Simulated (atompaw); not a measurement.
Varying the PAW (atompaw) potential for Lr (Z = 103)

Base potential:

* Element: lawrencium (Lr)
* Generator: atompaw 4.2.0.5
* Type: PAW
* Functional: PBEsol
* Relativity: scalar-relativistic
* Frozen core: [Xe] 4f14 5d10
* Valence charge: 25
* Reference configuration: 5f14 6s2 6p6 6d0 7s2 7p1
* Partial waves: 6s (bound): rc 1.75 bohr; 7s (bound): rc 1.65 bohr; 6p (bound): rc 1.90 bohr; 7p (bound): rc 2.20 bohr; 6d (bound, empty): rc 2.20 bohr; 6d channel at 0.7 Ry: rc 2.20 bohr; 5f (bound): rc 0.90 bohr; 5f channel at -0.65 Ry: rc 0.90 bohr
* Local potential: bessel scheme, radius 1.75 bohr
* Core correction: smooth core density matched at 1.90 bohr
* Augmentation charge: besselshape compensation charge, radius 1.75 bohr; PAW radius 2.20 bohr; waves and projectors: custom polynom gramschmidtortho

All-electron outer shells of the reference configuration (PBEsol, scalar-relativistic, ld1.x):

| shell | level (eV) | outermost node (bohr) | outermost maximum (bohr) |
| --- | --- | --- | --- |
| 5p | -321.78 | 0.34 | 0.58 |
| 5d | -160.53 | 0.36 | 0.64 |
| 6s | -73.79 | 0.62 | 1.07 |
| 6p | -32.43 | 0.72 | 1.32 |
| 5f | -14.34 | 0.35 | 0.76 |
| 7s | -6.61 | 1.40 | 2.83 |
| 6d | -2.99 | 0.86 | 2.02 |
| 7p | -1.90 | 1.84 | 4.27 |

Cutoffs, loose and tight: the cutoffs (Ry, on a coarse ladder) from which the occupation-weighted sum of valence levels, in a spherical-Bessel basis at the reference potential, stays within 10 and 1 mRy of its value at 400 Ry. They see the waves, projectors and local potential, not the compensation charge or the core. A dash means not determined.

A true bound ghost makes a file unfit for plane-wave use even where its test errors are small: the radial tests pick states by their node count and pass the ghost by.

Cutoffs are not given where the Bessel-basis levels miss the radial ones by over 6 mRy, ghosts where they miss by over 20 mRy; a channel whose overlap is not positive is not tested.

```csv
change,outcome,"cutoff, loose","cutoff, tight",bound ghosts
base,generated,230 Ry,over 300 Ry,none
functional PBE,generated,230 Ry,over 300 Ry,none
wave 6d channel at 0.7 Ry: rc 2.20 bohr becomes 6d channel at 0.7 Ry: rc 1.92 bohr,generated,230 Ry,over 300 Ry,none
"augmentation sinc compensation charge, radius 1.75 bohr; PAW radius 2.20 bohr; waves and projectors: custom polynom gramschmidtortho",generated,230 Ry,over 300 Ry,none
```

Q: What comes out with this change to the base: augmentation besselshape compensation charge, radius 1.75 bohr; PAW radius 2.20 bohr; waves and projectors: custom polynom2 7 10 vanderbiltortho?

A: outcome: generated, no UPF (negative core plus compensation charge); bound ghosts: not determined.

Q: What comes out with this change to the base: all radii scaled by about 0.74 (s 1.30, p 1.40, d 1.62, f 0.66 bohr); local potential bessel scheme, radius 1.30 bohr; augmentation besselshape compensation charge, radius 1.30 bohr; PAW radius 1.62 bohr; waves and projectors: custom polynom gramschmidtortho; core correction smooth core density matched at 1.40 bohr?

A: outcome: generated; cutoff, loose: 300 Ry; cutoff, tight: over 300 Ry; bound ghosts: none.

Q: What comes out with this change to the base: wave 7p (bound): rc 2.20 bohr becomes 7p (bound): rc 1.22 bohr?

A: outcome: generated; cutoff, loose: 230 Ry; cutoff, tight: over 300 Ry; bound ghosts: p.

Cost: 7 timed runs behind this took 8 to 11 s of wall time each (median 10 s), on one thread (processor not recorded).
